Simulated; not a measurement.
Reactions of CH$_{7}$FO$_{2}$SSi$_{2}$ (`C[SiH](F)S[SiH](O)O`).

Program: an electronic-structure code. Geometries: PBE0-D4/def2-TZVP. ΔE: electronic, gas phase. CCSD(T)/CBS adds triple-zeta CCSD(T) − MP2 to the extrapolated MP2 energy (def2 sets, frozen cores). This one scheme is used for every species, atoms too. Open shells (•) are unrestricted, without spin–orbit coupling. Spin–orbit coupling would lower the free atoms: a little for C, F, O, S, Si. Bonds to Se are less sure, by a few kJ/mol each and by 10 to 20 or more in all where they break to atoms, as the def2 sets lack core-valence functions. Scalar relativity is left out up to krypton. Each species was taken in one conformer, which may not be the lowest.

(1) Order these by ΔE at CCSD(T)/CBS, lowest first. (An estimate is asked.)
A. `C[SiH](F)S[SiH](O)O` + H₂O → `O[SiH](O)S[SiH](O)F` + CH₄
B. `C[SiH](F)S[SiH](O)O` + H₂Se → `C[SiH](F)[SeH]` + `O[SiH](O)S`
C. `C[SiH](F)S[SiH](O)O` + `C#C[SiH3]` → `O[SiH](O)C#C[SiH3]` + `C[SiH](F)S`
D. `C[SiH](F)S[SiH](O)O` → C• + F• + 7 H• + 2 O• + S• + 2 Si•
E. `C[SiH](F)S[SiH](O)O` + `C=C[SiH2]Cl` → `O[SiH](O)/C=C\[SiH2]Cl` + `C[SiH](F)S`
F. `C[SiH](F)S[SiH](O)O` + `CCO` → `CCO[SiH](C)F` + `O[SiH](O)S`
G. `C[SiH](F)S[SiH](O)O` + `N[SiH](Cl)Cl` → `O[SiH](O)N[SiH](Cl)Cl` + `C[SiH](F)S`

Largest T1 diagnostic: 0.013, for `C#C[SiH3]`.

Answers

(1) A (-25.6 kcal/mol), F (-7.9 kcal/mol), G (-0.1 kcal/mol), B (+3.4 kcal/mol), C (+9.4 kcal/mol), E (+18.2 kcal/mol), D (+1291.1 kcal/mol).

Wall times of runs on species here (3 to 15 atoms): PBE0-D4/def2-TZVP relaxation (16 runs), 0.8 to 98 s each on 2 to 4 threads, plus one NVIDIA H100 GPU for 6 of the runs; PBE0-D4/def2-TZVP vibrational analysis (11 runs), 0.8 s to 2.8 min each on 2 to 4 threads, plus one NVIDIA H100 GPU for one of the runs. They ran on various AMD EPYC and Arm Neoverse processors (where recorded). Some hosts and some GPUs were shared with other jobs. The program was a development build.
